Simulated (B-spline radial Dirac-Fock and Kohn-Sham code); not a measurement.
Calculated with a radial B-spline solver, using relaxed Dirac-Fock hole states (ΔSCF) with Breit and QED corrections and a finite nucleus. No correlation.

Q: Identify the element and charge state from the binding energies below (tabulated ground configuration; the least bound level is included).

```tsv
level	binding energy (eV)
1s	28408.0
2s	6340.9
2p	6021.3
```

A: Ag³⁹⁺: Z = 47 with 8 electrons, [He] 2s2 2p4. The hydrogen-like estimate √(E/Ry) = 45.7 for the K level lies 1.3 below Z (screening lowers it, relativity raises it); the outermost level, at 6021.3 eV, fixes the charge.

Q: An atom or ion in its tabulated ground configuration has these computed binding energies (the last is its least bound level). Which is it?

```
level  binding energy (eV)
   1s              30585.8
2p3/2               4228.4
   3s               1041.3
3d3/2                631.2
4p1/2                204.6
4p3/2                195.7
   4d                119.4
```

A: Sb⁶⁺: Z = 51 with 45 electrons, [Kr] 4d9. The hydrogen-like estimate √(E/Ry) = 47.4 for the K level lies 3.6 below Z (screening lowers it, relativity raises it); the outermost level, at 119.4 eV, fixes the charge.

Q: Identify the element and charge state from the binding energies below (tabulated ground configuration; the least bound level is included).

| level | binding energy (eV) |
| --- | --- |
| K | 137905.5 |
| L1 | 28983.2 |
| L3 | 22868.8 |
| M2 | 9246.4 |
| M3 | 7987.2 |
| M5 | 7129.2 |
| N4,5 | 3454.7 |

A: Cf⁵⁵⁺: Z = 98 with 43 electrons, [Kr] 4d7. The hydrogen-like estimate √(E/Ry) = 100.7 for the K level lies 2.7 above Z (screening lowers it, relativity raises it); the outermost level, at 3454.7 eV, fixes the charge.

Q: An atom or ion in its tabulated ground configuration has these computed binding energies (the last is its least bound level). Which is it?

```csv
level,binding energy (eV)
K,62443.2
L1,13086.4
L2,12605.7
L3,11622.8
M1,4903.7
M2,4703.5
"M4,5",4169.5
```

A: Tm⁴⁸⁺: Z = 69 with 21 electrons, [Ar] 3d3. The hydrogen-like estimate √(E/Ry) = 67.7 for the K level lies 1.3 below Z (screening lowers it, relativity raises it); the outermost level, at 4169.5 eV, fixes the charge.
